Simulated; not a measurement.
A set of 12 reactions (group exchange), with CCSD(T)/CBS values in kJ/mol:

| reaction | ΔE |
| --- | --- |
| `BC1=CC1` + `NB1OC1F` → `BB1OC1F` + `NC1=CC1` | 202.3 |
| `C[CH]([AlH2])CCl` + `F[SiH3]` → `C[CH]([AlH2])[SiH2]F` + `CCl` | -66.4 |
| `[CH3][Zn][N](C)C` + `N/C=C\F` → `C/C(F)=C/N` + `C[N](C)[ZnH]` | 9.6 |
| `C=CC(=O)OCCCC` + CH₄ → `C=CC(=O)OCC` + `CCC` | 7.6 |
| `[NH2][GaH][BH][SiH3]` + CH₃NH₂ → `[NH2][GaH][NH2]` + `CB[SiH3]` | -133.2 |
| `C[SiH2]/C(F)=C\F` + `F[SiH]1[CH2][AlH]1` → `C[SiH2][SiH]1[CH2][AlH]1` + `FC=C(F)F` | 194.6 |
| `CC[SeH]` + `[OH][AlH2]` → `[OH][AlH][CH2][SeH]` + CH₄ | -63.0 |
| `O[SiH](O)/C=C/[SiH3]` + `[CH3][AlH][SnH3]` → `[CH3][AlH][SnH2][SiH3]` + `C=C[SiH](O)O` | -41.8 |
| `O[SiH](O)[SiH2]Cl` + `C1C[SiH2]1` → `Cl[SiH2][SiH]1CC1` + `O[SiH2]O` | -25.6 |
| `[CH3][GaH2]` + `BCCl` → `B[CH](Cl)[GaH2]` + CH₄ | -60.0 |
| `CC[SeH]` + `B1C[SiH2]1` → `CB1C[SiH2]1` + `C[SeH]` | -43.1 |
| `N[SiH2][TeH]` + `C[SiH](O)F` → `C[Si](O)(F)[TeH]` + `N[SiH3]` | 5.8 |

Calculated with an electronic-structure code (gas phase, PBE0-D4/def2-TZVP geometries, no zero-point term in ΔE). CCSD(T)/CBS is the MP2 limit (def2-TZVPP, def2-QZVPP) plus CCSD(T) − MP2 in def2-TZVPP, frozen cores. This one scheme is used for every species. Double bonds are as drawn, so ΔE can hold a change between cis and trans. DFT in def2-TZVPP. B3LYP here is the variant with VWN-RPA as its local correlation; programs differ in this. Elements past krypton have def2 core potentials. For Ga, Se, Sn, Te outer-core shells are correlated without core-valence functions, which leaves a few kJ/mol of doubt a bond. Scalar relativity is left out up to krypton. Each species was taken in one conformer, which may not be the lowest. Close contacts that the SMILES don't draw, and that count in the energies: F···Al 2.07 Å in `C[CH]([AlH2])[SiH2]F`; Se···Al 2.72 Å in `[OH][AlH][CH2][SeH]`; Ga···Cl 2.52 Å in `B[CH](Cl)[GaH2]`.

Problem. Give the mean, mean absolute and largest difference (level minus CCSD(T)/CBS, kJ/mol) for: PBE-D4, r2SCAN-D4, ωB97X-V, B2PLYP, PBE, r2SCAN, PBE0, B3LYP, HF/def2-TZVPP, MP2/def2-TZVPP, CCSD(T)/def2-TZVPP, HF/CBS(def2), MP2/CBS(def2), CCSD/CBS(def2). (An estimate is asked.)

Solution. The program gave:
```
             level  mean  mean absolute  largest
            PBE-D4  -5.7            8.0    -33.6
         r2SCAN-D4  -4.9            5.4    -17.1
           ωB97X-V  -1.3            5.9    -16.1
            B2PLYP   0.0            3.3     -7.4
               PBE  -5.0            7.6    -31.4
            r2SCAN  -4.8            5.4    -16.3
              PBE0  -4.1            6.7    -27.5
             B3LYP  -0.4            6.3    -18.2
     HF/def2-TZVPP   3.1           13.6     41.9
    MP2/def2-TZVPP   0.4            3.6     11.8
CCSD(T)/def2-TZVPP  -0.2            2.1     -7.8
      HF/CBS(def2)   3.6           14.2     43.0
     MP2/CBS(def2)   0.6            4.3     12.0
    CCSD/CBS(def2)   0.7            2.5      8.7
```

The largest T1 diagnostic in the set is 0.016, for `BB1OC1F` (customary mark 0.02).

CCSD(T)/CBS is a level of theory with its own doubt, and the functionals carry their triple-zeta basis error, so these figures describe this set and don't rank the functionals.

Wall times of runs on species here (5 to 21 atoms): PBE-D4/def2-TZVPP single point (45 runs), 0.3 to 63 s each on 2 to 5 threads, plus one NVIDIA H100 GPU for 3 of the runs; r2SCAN-D4/def2-TZVPP single point (45 runs), 0.6 to 48 s each on 2 to 5 threads, plus one NVIDIA H100 GPU for 3 of the runs; wB97X-V/def2-TZVPP single point (45 runs), 0.75 to 24 s each on 2 to 5 threads, plus one NVIDIA H100 GPU for 3 of the runs; CCSD(T)/def2-QZVPP single point (6 runs), 4.8 to 49 s each on 2 to 4 threads, plus one NVIDIA H100 GPU for one of the runs; PBE0-D4/def2-TZVP relaxation (45 runs), 0.85 s to 3 min each on 2 to 5 threads, plus one NVIDIA H100 GPU for 5 of the runs; PBE0-D4/def2-TZVP vibrational analysis (34 runs), 1.7 s to 4.1 min each on 2 to 4 threads, plus one NVIDIA H100 GPU for one of the runs. They ran on various AMD EPYC, Arm Neoverse and Intel Xeon processors (where recorded). Some hosts and some GPUs were shared, and the program was a development build.
